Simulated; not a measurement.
Species: Os V. Configuration: [Xe] 4f14 5d4. Calculated with a radial shooting solver on a logarithmic mesh with Libxc functionals: Dirac Kohn-Sham, BLYP, spin-unpolarised, spherical densities, finite nucleus; open shells fill j = l - 1/2 first; Fermi nuclear charge, rms radius 5.4126 fm.

Normalised radial functions P(r) = r R(r) (large component), r in bohr:

r	5s1/2	5p1/2	4f5/2
0.00185	0.1114	0.0146	0.0000
0.002154	0.1229	0.0173	0.0000
0.002487	0.1344	0.0205	0.0000
0.002895	0.1468	0.0245	0.0000
0.003344	0.1586	0.0292	0.0000
0.003893	0.1707	0.0351	0.0000
0.004496	0.1814	0.0420	0.0000
0.005234	0.1910	0.0507	0.0000
0.006044	0.1979	0.0606	0.0000
0.007037	0.2016	0.0731	0.0000
0.008126	0.2008	0.0872	0.0001
0.009461	0.1937	0.1047	0.0001
0.01093	0.1799	0.1238	0.0002
0.01272	0.1562	0.1467	0.0003
0.01469	0.1239	0.1708	0.0005
0.01696	0.0814	0.1965	0.0008
0.01975	0.0256	0.2242	0.0013
0.02281	-0.0366	0.2492	0.0022
0.02655	-0.1088	0.2712	0.0037
0.03067	-0.1784	0.2845	0.0060
0.0357	-0.2452	0.2856	0.0099
0.04123	-0.2927	0.2695	0.0158
0.048	-0.3142	0.2291	0.0256
0.05543	-0.2970	0.1651	0.0399
0.06453	-0.2307	0.0699	0.0626
0.07452	-0.1213	-0.0424	0.0942
0.08676	0.0341	-0.1727	0.1420
0.1002	0.1977	-0.2892	0.2049
0.1166	0.3519	-0.3790	0.2938
0.1347	0.4399	-0.4065	0.4022
0.1568	0.4315	-0.3516	0.5425
0.1811	0.3076	-0.2129	0.6966
0.2108	0.0661	0.0093	0.8731
0.2435	-0.2194	0.2513	1.0398
0.2835	-0.4953	0.4752	1.1966
0.3274	-0.6445	0.5917	1.3081
0.3781	-0.6190	0.5667	1.3669
0.4402	-0.3844	0.3715	1.3614
0.5083	-0.0084	0.0559	1.2927
0.5918	0.4534	-0.3446	1.1635
0.6834	0.8454	-0.7059	1.0033
0.7956	1.1168	-0.9885	0.8142
0.9189	1.1965	-1.1171	0.6341
1.07	1.1039	-1.0974	0.4592
1.235	0.9007	-0.9591	0.3182
1.438	0.6392	-0.7410	0.2011
1.661	0.4083	-0.5202	0.1208
1.934	0.2216	-0.3173	0.0643
2.233	0.1077	-0.1753	0.0321
2.6	0.0425	-0.0810	0.0136
3.002	0.0147	-0.0333	0.0053
3.495	0.0039	-0.0108	0.0016
4.036	0.0009	-0.0030	0.0004
4.699	0.0001	-0.0006	0.0001
5.427	0.0000	-0.0001	0.0000
6.318	0.0000	0.0000	0.0000
7.296	0.0000	0.0000	0.0000

5s1/2: eigenvalue -136.09 eV, 4 radial nodes at r = 0.0210, 0.0841, 0.218, 0.510 bohr, <r> = 1.00 bohr, 90 % of the charge inside 1.43 bohr. 5p1/2: eigenvalue -104.19 eV, 3 radial nodes at r = 0.0708, 0.210, 0.520 bohr, <r> = 1.09 bohr, 90 % of the charge inside 1.57 bohr. 4f5/2: eigenvalue -98.597 eV, 0 radial nodes, <r> = 0.551 bohr, 90 % of the charge inside 0.899 bohr.

Time and hardware: the calculation behind this took 0.16 s of wall time on one thread (processor not recorded).
